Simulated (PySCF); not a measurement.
## Spinor energies of No⁶⁴⁺ (nobelium, charge +64)

Start: [Kr] 4d2; 4d3/2 filled at m_j = +1/2, +3/2. Calculated with PySCF 2.14 in an even-tempered Gaussian basis (15 s from 12 bohr⁻², ratio 2.8; 14 p from 16 bohr⁻², ratio 2.8; 9 d from 16 bohr⁻², ratio 2.8; 3 f from 57 bohr⁻², ratio 3): generalised Hartree-Fock with the X2C-1e Hamiltonian and a Gaussian nucleus; one run each with spin-orbit coupling (SO) switched off, then screened by Boettger's factors.

| spinor shell | electrons | ε, spin-free (eV) | ε, screened SO (eV) | weight of nominal j (screened SO) | rms radius, screened SO (bohr) |
| --- | --- | --- | --- | --- | --- |
| 1s1/2 | 2 | -154191.2 | -154027.2 | 1.000 | 0.0129 |
| 2s1/2 | 2 | -33383.0 | -33326.8 | 1.000 | 0.0525 |
| 2p1/2 | 2 | -27480.4 | -32373.9 | 1.000 | 0.0435 |
| 2p3/2 | 4 | -27480.4 | -25885.2 | 1.000 | 0.0544 |
| 3s1/2 | 2 | -11538.2 | -11517.0 | 1.000 | 0.133 |
| 3p1/2 | 2 | -9898.6 | -11092.9 | 1.000 | 0.126 |
| 3p3/2 | 4 | -9898.6 | -9488.9 | 1.000 | 0.146 |
| 3d3/2 | 4 | -8690.6 | -8868.3 | 1.000 | 0.125 |
| 4s1/2 | 2 | -5397.8 | -5390.0 | 1.000 | 0.279 |
| 4p1/2 | 2 | -4810.4 | -5213.8 | 1.000 | 0.271 |
| 4p3/2 | 4 | -4810.4 | -4668.6 | 1.000 | 0.299 |
| 4d3/2 | 2 | -4355.8 | -4412.8 | 1.000 | 0.285 |

(1) Where does 3d5/2 lie, and what is the 3d spin-orbit splitting (screened SO)?

| quantity | spin-free | screened SO |
| --- | --- | --- |
| E (hartree) | -33056.10789 | -33239.58799 |
| M_J | 2 | 2 |
| ⟨J²⟩ | 8.000 | 6.002 |
| ⟨L²⟩ | 12.000 | 10.296 |
| ⟨S²⟩ | 2.000 | 1.812 |

Each row is a mean over spinors that exchange with the open shell spreads, by up to 26.508 eV (4p1/2).

Breit and QED terms are absent; they matter most for the inner s and p1/2 levels.

Densities and radii are taken from the X2C orbitals without a picture-change correction, which distorts them close to the nucleus.

Without spin-orbit coupling the j labels of p, d and f shells carry no meaning; the spin-free column gives the mean over the occupied spinors of each nl shell, and its ⟨J²⟩ belongs to a mixture of degenerate components.

Answers

(1) At -8555.8 eV, 312.53 eV above 3d3/2.

Timing: of two timed runs behind this, the shorter took 6 s of wall time and the longer 12 s, on one thread of Intel Xeon 6975P-C. The hosts were shared with other jobs, which can slow a run. Work shared with other runs, such as the integrals, isn't counted.
